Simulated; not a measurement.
The gradient vanishes at this geometry of isotetrasilane (point group Cs).

```xyz
14

Si    -1.7067     1.4300     0.1635
Si     0.0061     0.0417    -0.6482
Si     2.0939     0.7576     0.1563
Si    -0.3882    -2.1982    -0.0113
H     -1.7390     1.3609     1.6586
H     -1.4852     2.8540    -0.2422
H     -3.0373     0.9851    -0.3596
H      0.0170     0.1253    -2.1482
H      2.1048     0.6812     1.6514
H      2.3726     2.1715    -0.2498
H      3.1901    -0.1159    -0.3700
H     -0.5180    -3.0732    -1.2184
H      0.7387    -2.7142     0.8286
H     -1.6488    -2.3057     0.7893
```
Charge 0, spin multiplicity 1.

A frequency calculation with PBE/def2-TZVP, restricted follows. What does it show?

First-order saddle, 86i cm⁻¹. Modes (cm⁻¹): 86i, 82, 82, 92, 99, 106 (the lowest ones). The lowest imaginary mode moves mainly H12, H14, H13. Stepping along it and relaxing lowers the energy by 0.79 kcal/mol: the bonds are kept (that point against this one: another conformation, H–Si–Si–Si torsions 58/59° against 0/2/59°), and the point group is then C3v (minimum).
